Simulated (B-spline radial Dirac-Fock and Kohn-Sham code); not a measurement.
**Ionisation of each subshell: Os⁶⁺**

System: the Os⁶⁺ ion in the configuration [Xe] 4f14 5d2, inside a Watson sphere of charge -6 and radius 1.6 Å (a model of the Madelung potential; inside it an electron's potential energy is raised by 54.0 eV); nuclear rms radius 5.4126 fm (A = 192).

Model: multi-electron Dirac-Fock with separately optimised hole states, Breit and Lamb-shift corrections added in first order. Program: a radial atomic solver. Electron correlation is not included. Energies are counted from the vacuum level.

All terms are in eV, carry their sign (relaxation lowers the binding energy) and add up to the binding energy; ⟨r⟩ is the mean radius of the orbital in the initial state.

```tsv
subshell	−ε (Koopmans)	relaxation	Gaunt	retardation	QED	binding energy	⟨r⟩ (bohr)
K (1s)	74379.0	-87.03	-275.74	25.35	-131.53	73910.1	0.018
L1 (2s)	13116.3	-51.03	-30.44	2.17	-19.47	13017.6	0.074
L2 (2p1/2)	12531.7	-55.64	-52.34	5.55	-0.11	12429.1	0.061
L3 (2p3/2)	10997.5	-52.30	-35.68	7.66	-1.97	10915.2	0.070
M1 (3s)	3137.0	-27.67	-5.49	0.35	-4.51	3099.7	0.193
M2 (3p1/2)	2876.9	-28.74	-9.73	0.90	-0.14	2839.2	0.183
M3 (3p3/2)	2537.4	-26.95	-6.31	1.44	-0.50	2505.0	0.198
M4 (3d3/2)	2107.6	-29.78	-4.18	0.37	0.34	2074.4	0.174
M5 (3d5/2)	2034.8	-29.14	-2.82	0.41	0.15	2003.4	0.178
N1 (4s)	717.1	-10.05	-1.12	0.07	-1.09	704.9	0.432
N2 (4p1/2)	606.9	-9.92	-2.03	0.19	-0.01	595.1	0.436
N3 (4p3/2)	526.3	-8.79	-1.19	0.31	-0.10	516.5	0.468
N4 (4d3/2)	345.2	-8.55	-0.55	0.05	0.09	336.2	0.482
N5 (4d5/2)	330.0	-8.19	-0.27	0.05	0.04	321.7	0.493
N6 (4f5/2)	99.15	-7.43	0.15	-0.05	0.06	91.88	0.543
N7 (4f7/2)	96.17	-7.23	0.26	-0.04	0.05	89.20	0.550
O1 (5s)	132.0	-1.41	-0.18	0.01	-0.20	130.2	1.001
O2 (5p1/2)	93.78	-1.25	-0.30	0.03	0.00	92.26	1.075
O3 (5p3/2)	80.02	-1.01	-0.16	0.05	-0.01	78.89	1.153
O4,5 (5d)	30.44	-0.49	-0.01	0.00	0.01	29.95	1.448
```

For the deepest level, K (1s), the Breit terms make up -0.339 % of the binding energy, QED -0.178 % and orbital relaxation -0.118 %.

Spin-orbit splittings: 2p 1513.9 eV, 3p 334.1 eV, 3d 70.98 eV, 4p 78.62 eV, 4d 14.55 eV, 4f 2.68 eV, 5p 13.37 eV.

Values without a named source are computed, but for edge energies of neutral atoms, which are taken from tables.
